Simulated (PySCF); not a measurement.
Order these species by their calculated properties.

All species are isolated and taken at one optimised geometry, non-relativistic unless stated. Electronic properties by PySCF.

The conformers computed, where there is a choice (atom-mapped SMILES and torsion angles):
- `[O:1]=[C:2]([OH:3])[C:4]#[C:5][C:6]([F:7])=[C:8]([F:9])[F:10]`: H–O3–C2–O1 0°
- `[CH3:1][CH2:2][CH2:3][S:4](=[O:5])(=[O:6])[C:7]([F:8])([F:9])[F:10]`: C1–C2–C3–S4 -66°, C2–C3–S4–O5 93°, C3–S4–C7–F8 60°
- `[CH3:1][CH2:2][C@@H:3]([CH3:4])[Si@@H:5]([O:6][CH3:7])[S:8][CH3:9]`: C1–C2–C3–C4 64°, C2–C3–Si5–O6 -178°, C3–Si5–O6–C7 -61°, C3–Si5–S8–C9 -167°
- `[CH2:1]=[CH:2]/[N:3]=[CH:4]/[C@@H:5]([SiH3:6])[C:7]([F:8])([F:9])[F:10]`: C1–C2–N3–C4 -179°, N3–C4–C5–Si6 90°, C4–C5–C7–F8 -60°
- `[SiH3:1][NH:2][SiH2:3][c:4]1[cH:5][cH:6][cH:7][cH:8][cH:9]1`: Si1–N2–Si3–C4 -170°, N2–Si3–C4–C5 -143°
- `[CH:1]#[C:2][CH2:3][NH:4][Si@H:5]([CH3:6])[C:7]([F:8])([F:9])[F:10]`: C2–C3–N4–Si5 88°, C3–N4–Si5–C6 169°, N4–Si5–C7–F8 49°
- `[CH3:1][C@@H:2]([CH2:3][CH2:4][CH2:5][SiH3:6])[S@:7]([CH3:8])=[O:9]`: C1–C2–C3–C4 -174°, C2–C3–C4–C5 180°, C3–C4–C5–Si6 -178°, C1–C2–S7–C8 71°
- `[CH:1]#[C:2][C@H:3]([N:4]([CH3:5])[SiH3:6])[C:7]([F:8])([F:9])[F:10]`: C2–C3–N4–C5 -58°, C2–C3–C7–F8 51°

The conformers of `C#C[Si]1(SCC#N)SCCS1`, `O=CO[C@@H]1CC(F)(F)OCO1` and `FC(F)(F)C[Si@H]1C=CCN1` aren't listed.

**Question.** Rank by dipole moment, highest first (PBE0/pcSseg-1 at GFN2-xTB geometries).
A. `O=C1CC=C1F`
B. `C=C/N=C/[C@@H]([SiH3])C(F)(F)F`
C. `CC[C@@H](C)[Si@@H](OC)SC`
D. `C#CC1=C[C@H]2C=C[C@]1(C#N)C=C2`
E. `CCCS(C(F)(F)F)(=O)=O`
F. `O=C(O)C#CC(F)=C(F)F`
G. `[SiH3]N[SiH2]C1=CC=CC=C1`

**Answer.** D (4.57 D), E (3.93 D), A (3.44 D), C (2.40 D), F (2.24 D), B (1.82 D), G (1.27 D).

**Question.** By how much do the two ends of that ranking differ?

**Answer.** By 3.30 D, between `C#CC1=C[C@H]2C=C[C@]1(C#N)C=C2` and `[SiH3]N[SiH2]c1ccccc1`.

**Question.** Rank by HOMO–LUMO gap, lowest first (PBE0/pcSseg-1 at GFN2-xTB geometries).
A. `O=C1CC=C1F`
B. `CCCS(=O)(=O)C(F)(F)F`
C. `C[C@@H](CCC[SiH3])[S@](C)=O`
D. `C#C[Si]1(SCC#N)SCCS1`
E. `C#CCN[Si@H](C)C(F)(F)F`
F. `C=C/N=C/[C@@H]([SiH3])C(F)(F)F`

**Answer.** F (5.83 eV), A (6.03 eV), D (6.18 eV), C (7.28 eV), E (7.94 eV), B (9.09 eV).

**Question.** By how much do the two ends of that ranking differ?

**Answer.** By 3.26 eV, between `CCCS(=O)(=O)C(F)(F)F` and `C=C/N=C/[C@@H]([SiH3])C(F)(F)F`.

**Question.** Rank by smallest rotational constant, lowest first (GFN2-xTB).
A. `O=C1CC=C1F`
B. `C[C@@H](CCC[SiH3])[S@](C)=O`
C. `C=C/N=C/[C@@H]([SiH3])C(F)(F)F`
D. `O(C)[Si@@H](SC)[C@H](C)CC`

**Answer.** B (0.417 GHz), C (0.519 GHz), D (0.570 GHz), A (2.353 GHz).

**Question.** By how much do the two ends of that ranking differ?

**Answer.** By 1.936 GHz, between `O=C1CC=C1F` and `C[C@@H](CCC[SiH3])[S@](C)=O`.

**Question.** Rank by HOMO energy, highest first (PBE0/pcSseg-1 at GFN2-xTB geometries).
A. `O=C1CC=C1F`
B. `C=C/N=C/[C@@H]([SiH3])C(F)(F)F`
C. `C#C[C@H](N(C)[SiH3])C(F)(F)F`
D. `O=CO[C@@H]1CC(F)(F)OCO1`
E. `C#CCN[Si@H](C)C(F)(F)F`
F. `FC(C[Si@H]1C=CCN1)(F)F`

**Answer.** F (-6.86 eV), C (-7.07 eV), B (-7.26 eV), E (-7.45 eV), A (-7.85 eV), D (-8.77 eV).

**Question.** Give the two extremes of that set in hartree.

**Answer.** `O=CO[C@@H]1CC(F)(F)OCO1`: -0.322 Eh; `FC(F)(F)C[Si@H]1C=CCN1`: -0.252 Eh.

Run times: 13 timed runs behind this (PBE0/pcSseg-1 NMR shielding; inputs of 9 to 25 atoms) took 8.9 s to 2.6 min of wall time each (median 59 s), on one thread of various Arm Neoverse and Intel Xeon processors (where recorded). Some hosts were shared with other jobs, which can slow a run.
